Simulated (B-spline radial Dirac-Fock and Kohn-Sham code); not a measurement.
# Diagram lines of Ra⁵⁶⁺

System: Ra⁵⁶⁺, [Ar] 3d10 4s2 4p2.

The computed values come from an atomic code on a B-spline grid: Dirac-Fock energy differences between relaxed states, corrected for Breit and QED terms. A line energy is the difference of two single-hole energies; the list is a selection of electric-dipole transitions between resolved j subshells. Correlation and solid-state effects are left out.

```csv
line,energy (eV),wavelength (Å)
K-M3,100366.3,0.12353
K-M2,99634.0,0.12444
K-L3,88521.2,0.14006
K-L2,85469.4,0.14506
L2-N1,17910.4,0.69225
L1-M3,15639.8,0.79275
L2-M4,15397.3,0.80524
L1-M2,14907.5,0.83169
L3-N1,14858.6,0.83443
L2-M1,13837.7,0.89599
L3-M5,12497.0,0.99211
L3-M4,12345.4,1.0043
L3-M1,10785.9,1.1495
```
